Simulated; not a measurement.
Tm, configuration [Xe] 4f(up 6.875, down 6.125) 6s2 (fractional occupations, a model configuration).

Calculated with a radial shooting solver on a logarithmic mesh with Libxc functionals: scalar-relativistic Kohn-Sham, LDA (Slater exchange, Perdew-Wang correlation), spin-polarised, spherical densities, finite nucleus; Fermi nuclear charge, rms radius 5.2256 fm.

Energy parts (hartree):
total: -13557.5729
kinetic: 14729.1652
electron-nucleus: -33327.6972
Hartree: 5317.6384
exchange-correlation: -276.6793

Orbitals (lengths in bohr, moments of r in powers of bohr; <r^-3> diverges for s and p1/2):
\begin{tabular}{lrrrrr}
orbital & occ. & eigenvalue (hartree) & <r^-3> & <r^4> & <1/r> \\ \hline
1s up & 1 & -2176.394 & - & 8.099e-07 & 79.00 \\
1s down & 1 & -2176.394 & - & 8.099e-07 & 79.00 \\
2s up & 1 & -367.2525 & - & 0.0001252 & 18.41 \\
2s down & 1 & -367.2519 & - & 0.0001252 & 18.41 \\
2p up & 3 & -324.4570 & 15120 & 0.00009550 & 16.96 \\
2p down & 3 & -324.4565 & 15120 & 0.00009549 & 16.96 \\
3s up & 1 & -82.52431 & - & 0.004712 & 6.793 \\
3s down & 1 & -82.51180 & - & 0.004710 & 6.793 \\
3p up & 3 & -69.56026 & 3275 & 0.004983 & 6.338 \\
3p down & 3 & -69.54780 & 3276 & 0.004981 & 6.339 \\
3d up & 5 & -53.50299 & 433.0 & 0.003894 & 6.008 \\
3d down & 5 & -53.49328 & 433.1 & 0.003891 & 6.008 \\
4s up & 1 & -16.24425 & - & 0.1144 & 2.874 \\
4s down & 1 & -16.21953 & - & 0.1145 & 2.874 \\
4p up & 3 & -11.98040 & 744.1 & 0.1519 & 2.626 \\
4p down & 3 & -11.95616 & 743.9 & 0.1520 & 2.626 \\
4d up & 5 & -6.31275 & 82.62 & 0.2365 & 2.320 \\
4d down & 5 & -6.28916 & 82.57 & 0.2369 & 2.319 \\
4f up & 6.875 & -0.13207 & 11.47 & 3.547 & 1.691 \\
4f down & 6.125 & -0.11180 & 11.39 & 4.006 & 1.683 \\
5s up & 1 & -1.97274 & - & 4.382 & 1.080 \\
5s down & 1 & -1.96164 & - & 4.412 & 1.078 \\
5p up & 3 & -0.99839 & 90.85 & 9.946 & 0.8876 \\
5p down & 3 & -0.99047 & 90.24 & 10.05 & 0.8853 \\
6s up & 1 & -0.14852 & - & 495.8 & 0.3210 \\
6s down & 1 & -0.14785 & - & 500.5 & 0.3202 \\
\end{tabular}

The highest occupied level is 4f down at -3.042 eV. Summed over all electrons, <r^2> = 72.75 bohr^2, which gives a Langevin (diamagnetic) susceptibility term of -57.6 x 10^-6 cm^3/mol. The electron density at the nucleus is 9.982e+05 e/bohr^3 (large components only). Spin moment in Bohr magnetons: 0.75.

The run behind this took 0.72 s of wall time on one thread (processor not recorded).
